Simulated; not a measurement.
Trial structure: BH2(CH3), start shape: T-shaped; pre-relaxed with frozen-core MP2/def2-TZVP. The geometry shown is the pre-relaxed one.

```xyz
7

B     -0.8865     0.0000     0.0163
H     -1.5405     0.0000     1.0152
H     -1.4578     0.0000    -1.0332
C      0.6728     0.0000     0.0364
H      1.1353     0.0000     1.0209
H      1.0385    -0.8656    -0.5278
H      1.0385     0.8656    -0.5278
```
Charge 0, spin multiplicity 1.

Calculation: frozen-core CCSD(T)/def2-TZVP, restricted as run.

After 3 energy evaluations the energy has fallen by 0.03 kcal/mol and the intended bonds are there, in a shape that is trigonal planar. The end point (Cs): first-order saddle, 158i cm⁻¹. The lowest imaginary mode moves mainly H2, H6, H7, H3. The symmetry of the start probably held the run here.
Followed downhill from there, the structure relaxes by a further 0.18 kcal/mol and now the bonds are those of the previous point, in a shape that is trigonal planar (now against before: another conformation, H–B–C–H torsions 27/88/157° against 0/57/123/180°). The end point (Cs): minimum.

Final distances B1–H2 1.198 Å, B1–H3 1.198 Å, B1–C4 1.561 Å; angles at B1 118, 121, 121°.

Bonds are judged by distance (1.2 times the sum of covalent radii, 1.32 for bridging hydrogen, 1.5 where pieces are held stiffly; atoms across a flat four-ring of two O, N, S or halogen bridges, and doubly bridged s-block atoms, are not joined).
